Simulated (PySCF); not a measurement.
**First hyperpolarisability: `CC(=O)C=C=C=CF`, C₆H₅FO**

Molfile (atoms numbered from 1):
```
C6H5FO
     RDKit          3D

 13 12  0  0  0  0  0  0  0  0999 V2000
   -0.7627   -0.1663    1.6267 C   0  0  0  0  0  0  0  0  0  0  0  0
   -1.3551   -1.1116    0.6148 C   0  0  0  0  0  0  0  0  0  0  0  0
   -2.2295   -1.9044    0.8793 O   0  0  0  0  0  0  0  0  0  0  0  0
   -0.8012   -1.0194   -0.7499 C   0  0  0  0  0  0  0  0  0  0  0  0
    0.1502   -0.1834   -1.1048 C   0  0  0  0  0  0  0  0  0  0  0  0
    1.0585    0.6108   -1.4535 C   0  0  0  0  0  0  0  0  0  0  0  0
    2.0079    1.4432   -1.8098 C   0  0  0  0  0  0  0  0  0  0  0  0
    2.5689    2.3011   -0.9466 F   0  0  0  0  0  0  0  0  0  0  0  0
   -1.2389   -0.3148    2.5923 H   0  0  0  0  0  0  0  0  0  0  0  0
    0.3074   -0.3429    1.7139 H   0  0  0  0  0  0  0  0  0  0  0  0
   -0.9072    0.8616    1.3001 H   0  0  0  0  0  0  0  0  0  0  0  0
   -1.2282   -1.6973   -1.4767 H   0  0  0  0  0  0  0  0  0  0  0  0
    2.4255    1.5238   -2.8040 H   0  0  0  0  0  0  0  0  0  0  0  0
  1  2  1  0
  2  3  2  0
  2  4  1  0
  4  5  2  0
  5  6  2  0
  6  7  2  0
  7  8  1  0
  1  9  1  0
  1 10  1  0
  1 11  1  0
  4 12  1  0
  7 13  1  0
M  END
```

Method: quadratic response wB97X-D/def2-SVPD first hyperpolarisability, Taylor convention, gas phase in PySCF. Geometry: GFN2-xTB.

Give β for the processes computed.

In au, Taylor convention; the vector part is βᵢ = ⅓ Σⱼ (βᵢⱼⱼ + βⱼᵢⱼ + βⱼⱼᵢ); β∥ is 3/5 of the vector part along the dipole, the dipole points from − to +:
| process | λ (nm) | β vector norm | β∥ | β HRS | depolarisation ratio |
| --- | --- | --- | --- | --- | --- |
| static β(0;0,0) | ∞ | 281.1 | 164.9 | 111.6 | 5.85 |
| second harmonic β(−2ω;ω,ω) | 1907 | 319.4 | 188.1 | 126.5 | 5.80 |
| Pockels β(−ω;ω,0) | 1907 | 293.1 | 172.2 | – | – |
| second harmonic β(−2ω;ω,ω) | 1340 | 366.7 | 216.8 | 145.1 | 5.72 |
| Pockels β(−ω;ω,0) | 1340 | 306.2 | 180.1 | – | – |

Which lowest excitations, dipole and polarisabilities go with it?

S1 3.54 eV (f = 0.000); S2 4.66 eV (f = 0.000); S3 4.80 eV (f = 0.522); dipole 3.29 D; isotropic α 89.7 au static, 90.3 au at 1907 nm, 90.8 au at 1340 nm, 92.0 au at 953.5 nm, 94.7 au at 670 nm.

Run time: the PySCF run behind this (13 atoms in its input) took 46 s of wall time on one thread of Arm Neoverse V1, with a peak memory of 0.75 GiB. The host was shared, so the time is rough.
